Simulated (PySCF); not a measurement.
CH3N2S, charge -1, singlet, at a GFN2-xTB geometry (a state made from the parent by changing its charge); HF/6-31G (PySCF).

Here is a job for PySCF.
```python
from pyscf import gto, scf

mol = gto.Mole()
mol.atom = '''
    N     0.915938   -1.019820    0.875648
    C     0.032541   -0.309815    0.269274
    N    -1.306982   -0.640045    0.523383
    S     0.251260    1.008740   -0.793753
    H     1.858249   -0.677639    0.693336
    H    -1.419862   -1.594273    0.841092
    H    -1.916481   -0.389977   -0.243255
'''
mol.basis = '6-31g'
mol.charge = -1
mol.spin = 0
mol.verbose = 4
mol.build()

mf = scf.RHF(mol)
mf.kernel()
mo_i, mo_e, stable_i, stable_e = mf.stability(internal=True, external=True, return_status=True, nroots=6, tol=1e-6)
print('internally stable:', stable_i, ' externally stable:', stable_e)
if not stable_e:
    umf = mf.to_uhf() if not hasattr(mf, 'xc') else mf.to_uks()
    umf.scf_summary = {}
    umf.kernel(umf.make_rdm1(mo_e, umf.mo_occ))
mf.analyze()
```

What the program printed (banner, timings and long lists left out):

```
PySCF version 2.14.0

[INPUT] verbose = 4
[INPUT] num. atoms = 7
[INPUT] num. electrons = 40
[INPUT] charge = -1
[INPUT] spin (= nelec alpha-beta = 2S) = 0
[INPUT] symmetry False subgroup None
[INPUT] Mole.unit = angstrom
[INPUT] Symbol           X                Y                Z      unit          X                Y                Z       unit  Magmom
[...]
nuclear repulsion = 147.668836537248
number of shells = 28
number of NR pGTOs = 124
number of NR cGTOs = 46
basis = 6-31g
ecp = {}

******** <class 'pyscf.scf.hf.RHF'> ********
method = RHF
initial guess = minao
damping factor = 0
level_shift factor = 0
DIIS = <class 'pyscf.scf.diis.CDIIS'>
diis_start_cycle = 1
diis_space = 8
diis_damp = 0
SCF conv_tol = 1e-09
SCF conv_tol_grad = None
SCF max_cycles = 50
direct_scf = True
direct_scf_tol = 1e-13
Set gradient conv threshold to 3.16228e-05
Initial guess from minao.
init E= -546.578836835722
cycle= 1 E= -545.854511583163  delta_E= 0.724  |g|= 0.521  |ddm|= 2.78
cycle= 2 E= -545.924660361764  delta_E= -0.0701  |g|= 0.282  |ddm|= 1.23
cycle= 3 E= -545.94390057884  delta_E= -0.0192  |g|= 0.0476  |ddm|= 0.422
cycle= 4 E= -545.945031924902  delta_E= -0.00113  |g|= 0.0209  |ddm|= 0.131
cycle= 5 E= -545.945227101776  delta_E= -0.000195  |g|= 0.00623  |ddm|= 0.0547
cycle= 6 E= -545.945264374646  delta_E= -3.73e-05  |g|= 0.00286  |ddm|= 0.0265
cycle= 7 E= -545.945270283883  delta_E= -5.91e-06  |g|= 0.000763  |ddm|= 0.0102
cycle= 8 E= -545.945270789129  delta_E= -5.05e-07  |g|= 0.0002  |ddm|= 0.00298
cycle= 9 E= -545.945270816261  delta_E= -2.71e-08  |g|= 7.57e-05  |ddm|= 0.000673
cycle= 10 E= -545.945270819393  delta_E= -3.13e-09  |g|= 2.5e-05  |ddm|= 0.000172
cycle= 11 E= -545.945270819827  delta_E= -4.34e-10  |g|= 3.7e-06  |ddm|= 8.43e-05
Extra cycle  E= -545.945270819837  delta_E= -9.55e-12  |g|= 1.66e-06  |ddm|= 9.94e-06
converged SCF energy = -545.945270819837
rhf_internal: lowest eigs of H = [0.98242689 1.06124594 1.0944698  1.16303118 1.21154021 1.2567155 ]
<class 'pyscf.scf.hf.RHF'> wavefunction is stable in the internal stability analysis
rhf_real2complex: lowest eigs of H = [0.22621722 0.25619618 0.25868467 0.26527437 0.28524285 0.29885689]
<class 'pyscf.scf.hf.RHF'> wavefunction is stable in the real -> complex stability analysis
rhf_external: lowest eigs of H = [0.05533612 0.18987146 0.22156972 0.2279509  0.23060254 0.25703039]
<class 'pyscf.scf.hf.RHF'> wavefunction is stable in the RHF/RKS -> UHF/UKS stability analysis
internally stable: True  externally stable: True
**** SCF Summaries ****
Total Energy =                        -545.945270819836765
Nuclear Repulsion Energy =             147.668836537248040
One-electron Energy =                -1053.524152756785497
Two-electron Energy =                  359.910045399700721
Two-electron Coulomb Energy =          404.659253341866076
DFT Exchange-Correlation Energy =      -44.749207942165356
**** MO energy ****
[...]
 ** Mulliken pop on meta-lowdin orthogonal AOs  **
 ** Mulliken pop  **
 ** Mulliken atomic charges  **
charge of    0N =     -0.60236
charge of    1C =      0.19037
charge of    2N =     -0.46514
charge of    3S =     -0.70429
charge of    4H =      0.17521
charge of    5H =      0.19693
charge of    6H =      0.20928

WARN: System has nonzero charge -1; the dipole moment is origin-dependent.
Location of origin: [0. 0. 0.]

Dipole moment(X, Y, Z, Debye): -1.99225, -2.27071, -0.12430
```
